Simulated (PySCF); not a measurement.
Isomers of C4H8F2O2 side by side.

PySCF, CAM-B3LYP/def2-SVPD, density fitting, gas phase; each molecule at its own PBE0-D3(BJ)/def2-SVP geometry, one conformer. Singlet excitations by full TDDFT with frozen cores, triplets by Tamm–Dancoff TDDFT and ionisation energies by ΔSCF, from the lowest of the holes tried. 

Torsions of the conformers computed, which needn't be the lowest (atom-mapped SMILES):
- `[CH3:1][O:2][C@@H:3]([F:4])[CH2:5][O:6][CH2:7][F:8]`: C1–O2–C3–F4 68°, O2–C3–C5–O6 178°, C3–C5–O6–C7 97°, C5–O6–C7–F8 74°
- `[CH3:1][CH2:2][O:3][C:4]([F:5])([F:6])[O:7][CH3:8]`: C1–C2–O3–C4 95°, C2–O3–C4–F5 57°, O3–C4–O7–C8 -57°
- `[CH3:1][O:2][C@@H:3]([F:4])[C@@H:5]([F:6])[O:7][CH3:8]`: C1–O2–C3–F4 72°, O2–C3–C5–F6 59°, C3–C5–O7–C8 170°
- `[CH3:1][CH2:2][O:3][CH2:4][O:5][CH:6]([F:7])[F:8]`: C1–C2–O3–C4 180°, C2–O3–C4–O5 -69°, O3–C4–O5–C6 -71°, C4–O5–C6–F7 164°
- `[CH3:1][O:2][C:3]([F:4])([CH2:5][F:6])[O:7][CH3:8]`: C1–O2–C3–F4 -54°, O2–C3–C5–F6 -63°, O2–C3–O7–C8 51°
- `[CH3:1][O:2][CH2:3][C:4]([F:5])([F:6])[O:7][CH3:8]`: C1–O2–C3–C4 -77°, O2–C3–C4–F5 -49°, C3–C4–O7–C8 179°
- `[CH3:1][O:2][CH:3]([O:4][CH3:5])[CH:6]([F:7])[F:8]`: C1–O2–C3–O4 63°, O2–C3–O4–C5 -156°, O2–C3–C6–F7 168°
- `[CH3:1][O:2][C@@H:3]([F:4])[C@H:5]([F:6])[O:7][CH3:8]`: C1–O2–C3–F4 70°, O2–C3–C5–F6 -173°, C3–C5–O7–C8 -170°
- `[CH3:1][O:2][CH2:3][C@H:4]([F:5])[O:6][CH2:7][F:8]`: C1–O2–C3–C4 85°, O2–C3–C4–F5 -66°, C3–C4–O6–C7 -164°, C4–O6–C7–F8 75°
- `[CH3:1][O:2][C@H:3]([CH2:4][F:5])[O:6][CH2:7][F:8]`: C1–O2–C3–C4 -93°, O2–C3–C4–F5 65°, O2–C3–O6–C7 -63°, C3–O6–C7–F8 -71°
- `[CH3:1][CH:2]([O:3][CH2:4][F:5])[O:6][CH2:7][F:8]`: C1–C2–O3–C4 -178°, C2–O3–C4–F5 -61°, C1–C2–O6–C7 -112°, C2–O6–C7–F8 73°

Reference: `CO[C@@H](F)COCF`, with HOMO energy -10.00 eV, LUMO energy 1.24 eV, lowest singlet excitation 8.28 eV, lowest triplet excitation 8.07 eV, mean polarisability 61.5 au, dipole moment 2.72 D and vertical ionisation energy 10.87 eV.

Changes against it:

```tsv
molecule	Δ electronic energy (kcal/mol)	Δ HOMO energy (eV)	Δ LUMO energy (eV)	Δ lowest singlet excitation (eV)	Δ lowest triplet excitation (eV)	Δ mean polarisability (au)	Δ dipole moment (D)	Δ vertical ionisation energy (eV)
COC(F)(CF)OC	-1.5	+0.18	-0.01	-0.22	-0.16	-1.1	-1.31	-0.18
COCC(F)(F)OC	-3.2	+0.69	0.00	-0.71	-0.71	-0.5	-0.97	-0.61
COC(OC)C(F)F	+5.9	+0.55	-0.06	-0.59	-0.60	0.0	+0.30	-0.57
CO[C@@H](F)[C@H](F)OC	+0.4	+0.06	+0.11	+0.02	+0.04	+0.3	-0.56	-0.11
COC[C@H](F)OCF	+2.1	+0.75	+0.07	-0.73	-0.71	0.0	-1.42	-0.68
CO[C@H](CF)OCF	+3.8	+0.52	+0.04	-0.51	-0.48	-0.5	-1.80	-0.52
CC(OCF)OCF	-6.5	-0.18	+0.05	+0.28	+0.30	-0.5	-1.65	+0.14
```

Rows whose labels were lost:

```csv
row,Δ electronic energy (kcal/mol),Δ HOMO energy (eV),Δ LUMO energy (eV),Δ lowest singlet excitation (eV),Δ lowest triplet excitation (eV),Δ mean polarisability (au),Δ dipole moment (D),Δ vertical ionisation energy (eV)
P,-9.5,+0.05,-0.04,-0.21,-0.19,+0.2,+0.17,-0.01
Q,+0.5,-0.09,+0.17,+0.11,+0.11,+0.5,-2.71,+0.08
R,-15.2,-0.25,+0.04,+0.32,+0.37,-0.7,-0.36,+0.24
```

Question: Which row belongs to which of `CCOC(F)(F)OC`, `CO[C@@H](F)[C@@H](F)OC` and `CCOCOC(F)F`?

Answer: P = `CCOCOC(F)F`, Q = `CO[C@@H](F)[C@@H](F)OC` and R = `CCOC(F)(F)OC`. P and Q are told apart most clearly by the dipole moment (+0.17 against -2.71 D); P and R are told apart most clearly by the electronic energy (-9.5 against -15.2 kcal/mol); Q and R are told apart most clearly by the electronic energy (+0.5 against -15.2 kcal/mol).

Question: Fit a straight line for the change of the lowest singlet excitation against that of the lowest triplet excitation over the labelled rows, and test it on P, Q and R.

Answer: Over the 7 labelled rows the slope is 0.978 eV/eV, the intercept -0.03 eV, r = 1.00 and the standard error 0.023 eV. P: predicted -0.21, computed -0.21 eV; Q: predicted +0.08, computed +0.11 eV; R: predicted +0.33, computed +0.32 eV. The mean miss is 0.016 eV, against 0.42 eV for guessing the labelled rows' mean: the line carries over to these rows.

Timing: 11 timed runs behind this (TDDFT CAM-B3LYP/def2-SVPD; inputs of 16 atoms) took 1.8 to 11 min of wall time each (median 4.4 min), on one thread of various Arm Neoverse processors. The hosts were shared, so the times are rough.
